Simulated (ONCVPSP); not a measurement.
Scattering properties, ONCV potential for neptunium (Np)

```
Element                 : Np (Z = 93)
Generator               : ONCVPSP 4.0.1
Type                    : optimised norm-conserving Vanderbilt (ONCV)
Functional              : PBEsol
Relativity              : fully relativistic
Frozen core             : [Xe] 4f14 5d10
Valence charge          : 15
Reference configuration : 5f4 6s2 6p6 6d1 7s2
Partial waves           : 6s+7s: rc 2.10 bohr, ncon 4, nbas 8, qcut 6 1/bohr, 2 projectors; 6p: rc 2.45 bohr, ncon 3, nbas 6, qcut 6.7 1/bohr, 1 projector; 6d: rc 2.85 bohr, ncon 4, nbas 8, qcut 3.5 1/bohr, 2 projectors, debl 0.7 Ha; 5f: rc 1.80 bohr, ncon 4, nbas 9, qcut 8 1/bohr, 1 projector
Local potential         : polynomial inside 1.30 bohr (lpopt 5, dvloc0 3 Ha)
Core correction         : none
```

Open shells are filled in proportion to 2j + 1.

The phase is arctan(r·R′/R) of the radial function R(r), unwrapped; energies in Ha, scanned from -3 to 5 Ha. A pole is an energy at which the radial function vanishes at the test radius. The pseudo phase is shifted by a multiple of π to meet the all-electron one at the reference energy, and phase errors are pseudo minus all-electron; the curves can meet again beyond the range given. Levels narrower than the energy grid can be missing from the lists of poles. Where the grid stepped over a known ghost or core level, its pole and its step of π were put in at the level’s energy.

```json
{"channel": "s", "radius (bohr)": "2.13", "reference energy (Ha)": "-0.16", "poles, all-electron": "-1.40", "poles, pseudo": "-2.72, -1.40, 4.88", "unbroken range about the reference energy with phases within 0.05 rad": "above -2.7", "phase error 1 Ha above the reference energy (rad)": "-0.001"}
{"channel": "p3/2", "radius (bohr)": "2.49", "reference energy (Ha)": "-0.80", "poles, all-electron": "-0.35, 4.26", "poles, pseudo": "-0.50, -0.26, 4.25", "unbroken range about the reference energy with phases within 0.05 rad": "below -0.5", "phase error 1 Ha above the reference energy (rad)": "-3.110"}
{"channel": "p1/2", "radius (bohr)": "2.49", "reference energy (Ha)": "-1.15", "poles, all-electron": "-0.90, 3.47", "poles, pseudo": "-0.91, 0.41, 3.99", "unbroken range about the reference energy with phases within 0.05 rad": "below -0.3", "phase error 1 Ha above the reference energy (rad)": "-0.123"}
{"channel": "d5/2", "radius (bohr)": "2.89", "reference energy (Ha)": "-0.08", "poles, all-electron": "0.55, 3.89", "poles, pseudo": "0.55, 3.23, 4.75", "unbroken range about the reference energy with phases within 0.05 rad": "below 1.7", "phase error 1 Ha above the reference energy (rad)": "-0.000"}
{"channel": "d3/2", "radius (bohr)": "2.89", "reference energy (Ha)": "-0.10", "poles, all-electron": "0.47, 3.75", "poles, pseudo": "0.47, 3.36, 4.91", "unbroken range about the reference energy with phases within 0.05 rad": "below 3.5", "phase error 1 Ha above the reference energy (rad)": "-0.000"}
{"channel": "f7/2", "radius (bohr)": "1.83", "reference energy (Ha)": "-0.14", "poles, all-electron": "0.47", "poles, pseudo": "0.49", "unbroken range about the reference energy with phases within 0.05 rad": "below 1.5", "phase error 1 Ha above the reference energy (rad)": "+0.016"}
{"channel": "f5/2", "radius (bohr)": "1.83", "reference energy (Ha)": "-0.17", "poles, all-electron": "0.40", "poles, pseudo": "0.42", "unbroken range about the reference energy with phases within 0.05 rad": "below 1.4", "phase error 1 Ha above the reference energy (rad)": "+0.017"}
```

Note: ghosts flagged at negative energy: s at -74.1 eV, p3/2 at -12.2 eV; GHOST(+) flagged for d5/2 at 94.6 eV. A true bound ghost makes a file unfit for plane-wave use.

Phases in the d5/2 channel:

| E (Ha) | all-electron | pseudo |
| --- | --- | --- |
| -2.98 | 1.400 | 1.399 |
| -2.76 | 1.391 | 1.391 |
| -2.54 | 1.381 | 1.381 |
| -2.32 | 1.369 | 1.369 |
| -2.10 | 1.355 | 1.355 |
| -1.88 | 1.338 | 1.338 |
| -1.66 | 1.316 | 1.316 |
| -1.44 | 1.287 | 1.287 |
| -1.22 | 1.246 | 1.246 |
| -1.00 | 1.185 | 1.185 |
| -0.78 | 1.079 | 1.079 |
| -0.56 | 0.854 | 0.853 |
| -0.34 | 0.215 | 0.215 |
| -0.12 | -0.838 | -0.838 |
| 0.10 | -1.285 | -1.285 |
| 0.32 | -1.465 | -1.465 |
| 0.54 | -1.568 | -1.568 |
| 0.76 | -1.646 | -1.646 |
| 0.98 | -1.722 | -1.722 |
| 1.20 | -1.819 | -1.819 |
| 1.42 | -1.979 | -1.982 |
| 1.64 | -2.354 | -2.378 |
| 1.86 | -3.346 | -3.431 |
| 2.08 | -4.106 | -4.159 |
| 2.30 | -4.370 | -4.405 |
| 2.52 | -4.489 | -4.520 |
| 2.74 | -4.557 | -4.591 |
| 2.96 | -4.603 | -4.645 |
| 3.18 | -4.637 | -4.698 |
| 3.40 | -4.664 | -4.781 |
| 3.62 | -4.687 | -5.312 |
| 3.84 | -4.708 | -7.626 |
| 4.06 | -4.727 | -7.753 |
| 4.28 | -4.747 | -7.800 |
| 4.50 | -4.769 | -7.829 |
| 4.72 | -4.793 | -7.851 |
| 4.94 | -4.822 | -7.871 |

The phases are scanned on a grid, which can step over a narrow ghost, so a range of agreement may be shorter than given.

Cost: the ONCVPSP run behind this needed 8.5 s (wall time) on one thread (processor not recorded).
